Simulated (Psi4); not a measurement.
Cl6W, charge -1, quartet, geometry from GFN2-xTB of the parent state (such geometries of metal compounds can be far from the true shape) (an excited spin state: W(V) is d1, so the ground state is a doublet) (core potentials on W) (a gas-phase anion, which may not be bound at this level).

The Psi4 input:
```
memory 2 GB

molecule {
-1 4
  W     0.00000000    0.00000000   -0.00000000
  Cl    2.07455780    0.87757364   -0.67268302
  Cl    0.67918632    0.11721468    2.24753079
  Cl   -0.67918632   -0.11721468   -2.24753079
  Cl   -2.07455780   -0.87757364    0.67268302
  Cl   -0.87255021    2.17774040    0.15010296
  Cl    0.87255021   -2.17774040   -0.15010296
}

set basis def2-svp
set reference uks

energy('m06-2x')
print_variables()
```

**Question.** What <S^2> does Psi4 with M06-2X/def2-SVP give?

**Answer.** 3.764

**Question.** Estimate the nuclear repulsion energy that M06-2X/def2-SVP returns for this input.

**Answer.** 971.0319 Eh

**Question.** Estimate the number of basis functions that M06-2X/def2-SVP returns for this input.

**Answer.** 140

**Question.** What total energy does M06-2X/def2-SVP give?

**Answer.** -2827.503760 Ha

A gas-phase anion may not be bound at this level; its values then depend on the basis.

These values belong to the state on which the SCF converged, which isn't shown to be the lowest quartet. M06-2X was made for main-group chemistry and isn't recommended for transition metals such as W.

**Question.** Roughly what does it cost on one core?

**Answer.** roughly 2.2 core-minutes.
